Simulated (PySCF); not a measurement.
## CH6Si2 (charge 0, multiplicity 1)

Computed with PBE0-D3(BJ)/def2-TZVP (PySCF). In this run the bonds changed from the drawn structure [SiH3][C][SiH3].

| Item | Result |
|---|---|
| HOMO | -6.87 eV |
| dipole moment | 1.78 D |
| LUMO | -1.64 eV |
| HOMO–LUMO gap | 5.24 eV |
| total energy | -16881.37 eV |
| cost | very roughly 26 core-seconds |

Bonds (Å): Si1–C2 1.839, Si1–H4 1.490, Si1–H5 1.490, Si1–H6 1.489, C2–Si3 1.701, C2–H7 1.087, Si3–H8 1.480, Si3–H9 1.478. Bond angles (°): C2–Si1–H4 111.9, C2–Si1–H5 111.9, C2–Si1–H6 109.2, H4–Si1–H5 107.0, H4–Si1–H6 108.4, H5–Si1–H6 108.3, Si1–C2–Si3 123.0, Si1–C2–H7 118.7, Si3–C2–H7 118.3, C2–Si3–H8 123.9, C2–Si3–H9 121.9, H8–Si3–H9 114.1.
Charge 0, spin multiplicity 1.
